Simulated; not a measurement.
Computed with an electronic-structure code on PBE0-D4/def2-TZVP structures; ΔE is electronic, products minus reactants. CBS: MP2 limit from def2 TZ/QZ plus the TZ coupled-cluster correction, frozen cores. This one scheme is used for every species. Functionals use def2-TZVPP. For Se outer-core shells are correlated without core-valence functions, which leaves a few kJ/mol of doubt a bond. Scalar relativity is left out up to krypton. Each species was taken in one conformer, which may not be the lowest.

Reaction (formal exchange of groups at the Se–C bond): `C[Se][SiH3]` + ethane → `CC[Se][SiH3]` + CH₄

| species | ωB97M-V energy (Eh) |
| --- | --- |
| `C[Se][SiH3]` | -2732.60645 |
| `CC` | -79.79461 |
| `CC[Se][SiH3]` | -2771.91189 |
| CH₄ | -40.49280 |

(1) Work out ΔE.

Largest T1 diagnostic among the species: 0.009.

Answers

(1) ΔE = (-2771.91189) + (-40.49280) − (-2732.60645) − (-79.79461) = -0.00363 Eh = -2.3 kcal/mol. CCSD(T)/CBS gives -2.9 kcal/mol.

Leaving LDA and LC-ωPBE aside and taking each functional with its dispersion term where it has one, the values, not all of them listed here, spread over 0.7 kcal/mol, from revPBE-D4 to B2PLYP. LDA lies −1.0 kcal/mol from PBE without D4. The D4 term adds −1.1 kcal/mol with B3LYP and −0.6 kcal/mol with PBE0; it sums over pairs of atoms, weighted by their polarisabilities, and B3LYP, whose exchange is more repulsive, gets the larger term.

B3LYP here is the variant with VWN-RPA as its local correlation; programs differ in this.

Wall-clock times of runs on species here (5 to 12 atoms): revPBE-D4/def2-TZVPP single point (4 runs), 0.25 to 4.4 s each on 2 to 4 threads; LC-wPBE/def2-TZVPP single point, 3.1 s on 4 threads; wB97M-V/def2-TZVPP single point (4 runs), 0.9 to 26 s each on 2 to 4 threads; PBE0-D4/def2-TZVP vibrational analysis (4 runs), 1.7 s to 4 min each on 2 to 4 threads. The processor was Arm Neoverse V1 (where recorded). Some hosts were shared, and the program was a development build.
